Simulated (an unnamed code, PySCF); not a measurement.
Molecule: C$_{3}$H$_{5}$O (charge -1, singlet). It need not be the lowest isomer of its formula. Whether it binds its extra electron was not tested at this geometry. 
Geometry from a B3LYP-D3(BJ)/def2-TZVP (unnamed code) optimisation:
```
C
C 1 1.3784
O 2 1.2686 1 129.79
H 1 1.0870 2 118.29 3 -180.00
H 2 1.1244 3 117.36 1 -180.00
C 1 1.5005 4 119.27 2 180.00
H 6 1.0935 1 108.31 4 -180.00
H 6 1.1035 7 107.24 1 123.35
H 6 1.1035 7 107.24 8 113.30
```
Charge -1, spin multiplicity 1.

Total electronic energies in hartree. Correlated levels leave the core frozen unless marked. No spin-orbit coupling. No relativistic terms. CBS marks a two-point X^-3 extrapolation of the correlation energy; Hartree-Fock from the larger set. The bracket is a focal-point correction in the basis named.

| level | program | energy (Eh) |
|---|---|---|
| HF/6-31G | unnamed code | -191.24399 |
| HF/def2-TZVPD | PySCF | -191.41585 |
| RI-HF/aug-cc-pVQZ | unnamed code | -191.42436 |
| B3LYP-D4/def2-TZVPD | unnamed code + dftd4 | -192.64462 |
| PBE0/STO-3G | unnamed code | -189.70532 |
| PBE0/6-31G* | unnamed code | -192.29841 |
| r2SCAN0-D4/def2-TZVPD | unnamed code + dftd4 | ? |
| CAM-B3LYP-D4/def2-TZVPD | unnamed code + dftd4 | ? |
| B2GP-PLYP/def2-TZVPD | unnamed code | ? |
| PBE-QIDH/def2-TZVPD | unnamed code | -192.36244 |
| RPA@PBE/cc-pVTZ | unnamed code | -192.57309 |
| SCS-MP2/aug-cc-pVDZ | unnamed code | -192.00140 |
| SCS-MP2/cc-pVQZ | unnamed code | -192.22724 |
| CCSD(T)/aug-cc-pVTZ | unnamed code | -192.24400 |
| RI-MP2/CBS(aug-cc-pVTZ,aug-cc-pVQZ)+[CCSD(T)-MP2]/aug-cc-pVTZ | unnamed code | -192.3313 |

Question: What belongs in the gaps?

Answer: 
- r2SCAN0-D4/def2-TZVPD, energy (Eh): -192.48877
- CAM-B3LYP-D4/def2-TZVPD, energy (Eh): -192.53932
- B2GP-PLYP/def2-TZVPD, energy (Eh): -192.42412
